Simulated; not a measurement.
Species: Hs3+. Configuration: [Hg] 5f14 6p5 6d4 7s1 7d1 (not the ground configuration).

All-electron calculation, Dirac Kohn-Sham, RPBE, spin-unpolarised, spherical densities, point nucleus; open shells are shared between the two j in proportion to 2j + 1. Program: a radial shooting solver on a logarithmic mesh with Libxc functionals.

Energy parts (hartree):
| part | energy |
|---|---|
| total | -42961.3348 |
| kinetic | 60013.2059 |
| electron-nucleus | -117653.0797 |
| Hartree | 15332.9075 |
| exchange-correlation | -654.3684 |

Orbitals (lengths in bohr, moments of r in powers of bohr; r(max) is where P^2 peaks):
1s1/2: occ. 2; eigenvalue (hartree) -6414.408; r(max) 0.005743; <1/r> 173.9; <r^2> 0.0001581; <r^4> 7.714e-08
2s1/2: occ. 2; eigenvalue (hartree) -1281.633; r(max) 0.03694; <1/r> 45.86; <r^2> 0.002267; <r^4> 9.518e-06
2p1/2: occ. 2; eigenvalue (hartree) -1240.043; r(max) 0.02477; <1/r> 45.50; <r^2> 0.001494; <r^4> 5.139e-06
2p3/2: occ. 4; eigenvalue (hartree) -914.1972; r(max) 0.03612; <1/r> 27.52; <r^2> 0.002648; <r^4> 0.00001386
3s1/2: occ. 2; eigenvalue (hartree) -340.5314; r(max) 0.1059; <1/r> 16.13; <r^2> 0.01492; <r^4> 0.0003421
3p1/2: occ. 2; eigenvalue (hartree) -322.0653; r(max) 0.09702; <1/r> 15.95; <r^2> 0.01317; <r^4> 0.0002817
3p3/2: occ. 4; eigenvalue (hartree) -243.8968; r(max) 0.1191; <1/r> 11.16; <r^2> 0.01917; <r^4> 0.0005764
3d3/2: occ. 4; eigenvalue (hartree) -217.4498; r(max) 0.09032; <1/r> 11.06; <r^2> 0.01409; <r^4> 0.0003497
3d5/2: occ. 6; eigenvalue (hartree) -203.5552; r(max) 0.09581; <1/r> 10.30; <r^2> 0.01562; <r^4> 0.0004210
4s1/2: occ. 2; eigenvalue (hartree) -96.10203; r(max) 0.2348; <1/r> 6.859; <r^2> 0.06738; <r^4> 0.006496
4p1/2: occ. 2; eigenvalue (hartree) -87.49945; r(max) 0.2298; <1/r> 6.716; <r^2> 0.06600; <r^4> 0.006378
4p3/2: occ. 4; eigenvalue (hartree) -65.56257; r(max) 0.2706; <1/r> 5.086; <r^2> 0.09055; <r^4> 0.01186
4d3/2: occ. 4; eigenvalue (hartree) -52.84668; r(max) 0.2567; <1/r> 4.917; <r^2> 0.08659; <r^4> 0.01141
4d5/2: occ. 6; eigenvalue (hartree) -49.18762; r(max) 0.2674; <1/r> 4.647; <r^2> 0.09369; <r^4> 0.01329
4f5/2: occ. 6; eigenvalue (hartree) -32.46139; r(max) 0.2199; <1/r> 4.427; <r^2> 0.08151; <r^4> 0.01129
4f7/2: occ. 8; eigenvalue (hartree) -31.40215; r(max) 0.2245; <1/r> 4.326; <r^2> 0.08467; <r^4> 0.01212
5s1/2: occ. 2; eigenvalue (hartree) -24.95457; r(max) 0.4708; <1/r> 3.143; <r^2> 0.2653; <r^4> 0.09788
5p1/2: occ. 2; eigenvalue (hartree) -21.26739; r(max) 0.4777; <1/r> 3.018; <r^2> 0.2788; <r^4> 0.1097
5p3/2: occ. 4; eigenvalue (hartree) -15.19395; r(max) 0.5558; <1/r> 2.387; <r^2> 0.3808; <r^4> 0.2049
5d3/2: occ. 4; eigenvalue (hartree) -10.01265; r(max) 0.5786; <1/r> 2.177; <r^2> 0.4392; <r^4> 0.2844
5d5/2: occ. 6; eigenvalue (hartree) -9.14010; r(max) 0.6014; <1/r> 2.066; <r^2> 0.4771; <r^4> 0.3361
5f5/2: occ. 6; eigenvalue (hartree) -3.15835; r(max) 0.6639; <1/r> 1.657; <r^2> 0.7252; <r^4> 0.9083
5f7/2: occ. 8; eigenvalue (hartree) -2.99168; r(max) 0.6775; <1/r> 1.614; <r^2> 0.7618; <r^4> 1.007
6s1/2: occ. 2; eigenvalue (hartree) -5.34039; r(max) 0.9509; <1/r> 1.365; <r^2> 1.154; <r^4> 1.872
6p1/2: occ. 1.66667; eigenvalue (hartree) -4.10048; r(max) 1.009; <1/r> 1.246; <r^2> 1.350; <r^4> 2.616
6p3/2: occ. 3.33333; eigenvalue (hartree) -2.92575; r(max) 1.204; <1/r> 0.9856; <r^2> 1.957; <r^4> 5.515
6d3/2: occ. 1.6; eigenvalue (hartree) -1.53559; r(max) 1.456; <1/r> 0.7616; <r^2> 3.188; <r^4> 15.59
6d5/2: occ. 2.4; eigenvalue (hartree) -1.43172; r(max) 1.528; <1/r> 0.7208; <r^2> 3.517; <r^4> 18.97
6f5/2: occ. 0; eigenvalue (hartree) -0.48859; r(max) 2.985; <1/r> 0.3441; <r^2> 14.54; <r^4> 339.0
6f7/2: occ. 0; eigenvalue (hartree) -0.48374; r(max) 3.047; <1/r> 0.3384; <r^2> 14.97; <r^4> 357.3
7s1/2: occ. 1; eigenvalue (hartree) -1.38770; r(max) 2.099; <1/r> 0.5681; <r^2> 5.779; <r^4> 47.00
7p1/2: occ. 0; eigenvalue (hartree) -1.07187; r(max) 2.363; <1/r> 0.4944; <r^2> 7.533; <r^4> 80.98
7p3/2: occ. 0; eigenvalue (hartree) -0.87379; r(max) 2.832; <1/r> 0.4096; <r^2> 10.60; <r^4> 158.2
7d3/2: occ. 0.4; eigenvalue (hartree) -0.55180; r(max) 3.892; <1/r> 0.3026; <r^2> 19.37; <r^4> 527.1
7d5/2: occ. 0.6; eigenvalue (hartree) -0.53422; r(max) 4.036; <1/r> 0.2930; <r^2> 20.66; <r^4> 597.5

The highest occupied level is 7d5/2 at -14.537 eV. The configuration is held as typed, so some empty levels lie below it. Summed over all electrons, <r^2> = 71.23 bohr^2, which gives a Langevin (diamagnetic) susceptibility term of -56.4 x 10^-6 cm^3/mol.

Run on one thread of a shared host, so times are rough (Arm Neoverse N1): 0.36 s of CPU time, 0.36 s wall, 15 iterations on 2585 mesh points.
